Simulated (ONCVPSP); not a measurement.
# Building the ONCV potential for rhenium (PBEsol, fully relativistic).

| Quantity | Value |
| --- | --- |
| Element | rhenium |
| Generator | ONCVPSP 4.0.1 |
| Type | optimised norm-conserving Vanderbilt (ONCV) |
| Functional | PBEsol |
| Relativity | fully relativistic |
| Frozen core | [Kr] 4d10 4f14 |
| Valence charge | 15 |
| Reference configuration | 5s2 5p6 5d5 6s1 (charge +1) |
| Partial waves | 5s+6s: rc 1.75 bohr, ncon 4, nbas 7, qcut 8.5 1/bohr, 2 projectors; 5p: rc 1.15 bohr, ncon 4, nbas 8, qcut 6.7 1/bohr, 2 projectors, debl 3.5 Ha; 5d: rc 2.05 bohr, ncon 3, nbas 7, qcut 6.9 1/bohr, 2 projectors, debl 2.8 Ha |
| Local potential | polynomial inside 0.80 bohr (lpopt 5, dvloc0 0 Ha) |
| Core correction | Teter function, fcfact 1.75, rcfact 1.8 |

Open shells are filled in proportion to 2j + 1.

All-electron outer shells of the reference configuration (PBEsol, scalar-relativistic, ld1.x):

| shell | level (eV) | outermost node (bohr) | outermost maximum (bohr) |
| --- | --- | --- | --- |
| 5s | -93.08 | 0.52 | 0.93 |
| 5p | -54.85 | 0.56 | 1.06 |
| 4f | -50.12 | – | 0.41 |
| 5d | -12.99 | 0.62 | 1.41 |
| 6s | -12.73 | 1.24 | 2.48 |

Q: Does the generator finish with these settings?

A: Yes, a potential is produced and its reference levels are reproduced.

Q: Estimate the cutoffs (Ha) at which the residual kinetic energy of the hardest occupied pseudo-wave falls to 1 and 0.1 mHa per electron.

A: 131 Ha and 158 Ha.

Q: Does the potential have ghost states?

A: Ghosts flagged at negative energy: s at -297.4 eV; GHOST(+) flagged for p3/2 at 126.4 eV, p1/2 at 211.6 eV. A true bound ghost makes a file unfit for plane-wave use.

Q: Which valence shell sets the plane-wave cutoff?

A: 5p: 131 Ha for 1 mHa per electron, against 22 Ha for 5s.

Q: Tests: 5s2 5p6 5d5 6s2; 5s2 5p6 5d5 6s0; 5s2 5p6 5d4 6s0; 5s2 5p6 5d5.5 6s1.5. Which has the largest error in its energy relative to the reference configuration, and how large is it?

A: 5s2 5p6 5d4 6s0, with -15 meV (all-electron minus pseudo) on +43.50 eV.

The ONCVPSP run behind this needed 6.6 s of wall time on one thread (processor not recorded).
